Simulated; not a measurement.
Computed with an electronic-structure code on PBE0-D4/def2-TZVP structures; ΔE is electronic, products minus reactants. CCSD(T)/CBS adds triple-zeta CCSD(T) − MP2 to the extrapolated MP2 energy (def2 sets, frozen cores). Functionals use def2-TZVPP. For Se outer-core shells are correlated without core-valence functions, which leaves a few kJ/mol of doubt a bond. Scalar relativity is left out up to krypton. Each species was taken in one conformer, which may not be the lowest.

Reaction (redistribution): `C#C[Se]BF` + `CBCl` → `C#C[Se]C` + `FBBCl`

**Question.** Is it downhill or uphill in electronic energy at CCSD(T)/CBS, and by how much? (Estimate.)

**Answer.** The program gave: Uphill: ΔE = +1.53 eV.

**Question.** What do these levels give: PBE0-D4, r2SCAN0-D4, revPBE, SCS-MP2/def2-TZVPP, MP2/def2-QZVPP, HF/CBS(def2)? (An estimate is asked.)

**Answer.** The calculation gave: PBE0-D4 1.55, r2SCAN0-D4 1.61, revPBE 1.49, SCS-MP2/def2-TZVPP 1.51, MP2/def2-QZVPP 1.59, HF/CBS(def2) 1.44 eV.

Largest T1 diagnostic among the species: 0.014.

In def2-TZVPP, CCSD(T) changes the Hartree–Fock value by +0.07 eV (the triples alone add +0.01 eV) and MP2 changes it by +0.14 eV. From BLYP to BHLYP (50 % exact exchange), in def2-TZVPP and without D4, ΔE moves by +0.04 eV. Leaving LDA and LC-ωPBE aside and taking each functional with its dispersion term where it has one, the values, not all of them listed here, spread over 0.13 eV, from BLYP-D4 to r2SCAN-D4. LDA lies +0.14 eV from PBE without D4.

Wall times of runs on species here (6 to 8 atoms): BLYP-D4/def2-TZVPP single point (4 runs), 0.6 to 2.9 s each; r2SCAN-D4/def2-TZVPP single point (4 runs), 1.2 to 6 s each; PBE0-D4/def2-TZVP relaxation (4 runs), 7.5 to 41 s each; PBE0-D4/def2-TZVP vibrational analysis (4 runs), 21 s to 2.8 min each. They ran on 2 threads of various AMD EPYC, Arm Neoverse and Intel Xeon processors (where recorded). Some hosts were shared, so the times are rough. The program was a development build.
